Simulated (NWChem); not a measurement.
```
       SMILES  formula       geometry optimised at
-  ----------  -------  --------------------------
A  Cl[SiH2]Cl  SiH2Cl2               PBE0/def2-SVP
B  C1(C=C)CC1     C5H8               PBE0/def2-SVP
C    C[SiH2]C   C2H8Si               PBE0/def2-SVP
D       N=C=O     CHNO  B3LYP/6-31G* (spherical d)
```

### Question
Rank by dipole moment, lowest first, as NWChem gives it at B3LYP/6-31G*. Flexible species stand in one conformer each, which need not be the lowest.

### Answer
B (0.55 D), C (0.83 D), A (1.62 D), D (2.23 D)
